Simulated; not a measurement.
Species: the einsteinium ion Es2+. Configuration: [Hg] 5f11 6p5 7s1 (not the ground configuration). Calculated with a radial shooting solver on a logarithmic mesh with Libxc functionals: scalar-relativistic Kohn-Sham, PBEsol, spin-polarised, spherical densities, finite nucleus; open shells are filled with parallel spins first (spin-orbit coupling, left out, can overturn this in heavy ions); Fermi nuclear charge, rms radius 5.85 fm (estimated from 0.836 A^(1/3) + 0.57 fm).

Radial electron density D(r) = 4 pi r^2 rho(r):

r (bohr),D(r) (e/bohr),spin D(r)
0.0005056,13.88,0.000436
0.0006907,20.77,0.000647
0.0009436,30.55,0.000940
0.001299,44.40,0.00135
0.001775,62.20,0.00185
0.002425,84.02,0.00244
0.003313,108.1,0.00307
0.004527,130.3,0.00372
0.006234,144.8,0.00454
0.008516,145.2,0.00621
0.01163,134.3,0.0104
0.01589,127.6,0.0190
0.02171,145.5,0.0304
0.0299,184.4,0.0333
0.04085,197.5,0.0148
0.05581,168.2,0.00379
0.07625,163.3,0.0802
0.105,194.1,0.265
0.1434,157.1,0.542
0.196,125.1,0.911
0.2677,144.1,0.651
0.3658,90.72,0.0149
0.5037,51.06,1.04
0.6881,46.68,2.68
0.9401,28.68,3.39
1.284,15.60,2.79
1.755,6.974,1.44
2.416,2.042,0.734
3.301,0.5853,0.433
4.51,0.1334,0.126
6.161,0.01193,0.0118
8.417,0.0002385,0.000238

D(r) has 4 maxima, at r = 0.00732, 0.0380, 0.108, 0.259 bohr, and minima at 0.0153, 0.0671, 0.187 bohr, inside which lie 1.81, 10.73, 30.22 electrons.

Cost: the run behind this took 0.4 s (wall time) on one thread (processor not recorded).
